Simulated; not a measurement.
Ideal-gas functions of `[I][Al]1[CH2][AlH]1` at 500 K and 1 bar, from a frequency run at PBE0-D4/def2-TZVP.

Molar mass 195.9 g/mol, point group C1 (symmetry number 1), electronic degeneracy 1, moments of inertia 34.193, 721.159, 751.174 u Å². Harmonic wavenumbers (cm⁻¹, unscaled): 63, 105, 206, 264, 412, 457, 521, 557, 593, 736, 823, 1309, 1896, 2827, 3132.

Use S(trans) = R[1.5 ln M + 2.5 ln T − 1.1517]; rotational temperatures θ = 24.2544 K / I; S(rot) = R[ln(√π/σ · √(T³/θAθBθC)) + 1.5]; for each mode x = 1.438777 ν̃/T, S = R[x/(eˣ − 1) − ln(1 − e⁻ˣ)] and H = RT x/(eˣ − 1); 1 cm⁻¹ = 0.0119627 kJ/mol; R = 8.31446 J/(mol·K).

Question: By hand: the entropy, in J/(mol·K).

Answer: Translation 185.4. Rotation: θ = 0.7093, 0.0336, 0.0323 K, giving 124.5. Vibration, mode by mode: 22.52, 18.30, 12.78, 10.80, 7.37, 6.61, 5.68, 5.23, 4.81, 3.47, 2.85, 0.94, 0.23, 0.02, 0.01, in all 101.6. Electronic 0.0. Sum 411.5 J/(mol·K).

Question: By hand: H − E and G − E in kJ/mol, counted from the electronic energy.

Answer: Zero-point energy ½ × 13901 × 0.0119627 = 83.1; thermal vibration 25.1; translation, rotation and pV give 4 RT = 16.6. H − E = 124.8 kJ/mol, and G − E = 124.8 − 500 × 411.5/1000 = -81.0 kJ/mol.

Vibration gives 25 % of the entropy, 40.8 J/(mol·K) of it from the modes under 150 cm⁻¹: soft modes count most, and the harmonic formula is weakest for them. The sum counts one conformer and one mirror image; others add a mixing term.

Wall-clock times of runs on this molecule (7 atoms): PBE0-D4/def2-TZVP relaxation, 54 s; PBE0-D4/def2-TZVP vibrational analysis, 2.8 min. They ran on 2 threads of Arm Neoverse V1. The hosts were shared, and the program was a development build.
